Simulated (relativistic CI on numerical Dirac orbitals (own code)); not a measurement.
# Fr85+: sensitivity of the levels to the model

Base calculation: Dirac-Coulomb-Breit CI, orbitals from a KLI potential per configuration, a model potential for QED, unscaled Slater integrals.

CI space: 1s2, 1s.2s, 1s.2p, 1s.3s, 1s.3p, 1s.3d, 1s.4s, 1s.4p, 1s.4d, 1s.4f, 1s.5s, 1s.5p, 1s.5d, 1s.5f, 1s.5g, 1s.6s, 1s.6p, 1s.6d, 2s2. Levels of other configurations are missing.

Variants: (1) valence Slater integrals scaled by 0.9; (2) QED terms removed; (3) Breit term removed. Shifts of the energy above 1s2 1S_0, in eV, for the lowest level and the first level of each name with at least 55 % of one term (blank where a level changes its place among those of its configuration and J or its character, or is not in the variant):

```csv
Level,Base,Δ(1),Δ(2),Δ(3)
1s2 1S_0,0,0,0,0
1s.2s 3S_1,84493,+4,+173,+272
1s.2p 3P°_1,84633,0,+207,+270
1s.2s 1S_0,84714,-12,+173,+213
1s.2p 3P°_0,84718,+2,+207,+157
1s.2p 3P°_2,87972,+2,+205,+266
1s.2p 1P°_1,88032,-3,+205,+253
1s.3s 3S_1,101204,+1,+202,+272
1s.3p 3P°_1,101241,0,+212,+271
1s.3p 3P°_0,101262,+1,+212,+242
1s.3s 1S_0,101263,-3,+202,+255
1s.3p 3P°_2,102236,+1,+211,+270
1s.3d 3D_2,102245,0,+213,+274
1s.3d 3D_1,102252,0,+213,+267
1s.3p 1P°_1,102255,-1,+211,+266
1s.3d 3D_3,102509,0,+213,+273
1s.3d 1D_2,102514,0,+213,+269
1s.4s 3S_1,106888,0,+209,+272
1s.4p 3P°_1,106903,0,+213,+272
1s.4p 3P°_0,106911,0,+213,+260
1s.4s 1S_0,106912,-1,+209,+265
1s.4p 3P°_2,107318,0,+213,+271
```

At this charge energies of transitions that change n are usually good to better than 1 %, and those within a shell (Δn = 0) to a few per cent.

Ionisation energy from the two ground configurations alone: base 113816 eV; QED terms removed 114030 eV; Breit term removed 114088 eV. The NIST ASD value (theoretical) is 113822 eV.

LS names give the leading component of a level, which can be under half, so a name can repeat, a term be missing and a line seem to break the LS rules.

Cost: 4 timed runs behind this took 0.21 to 1.7 s of wall time each, on one thread (processor not recorded).
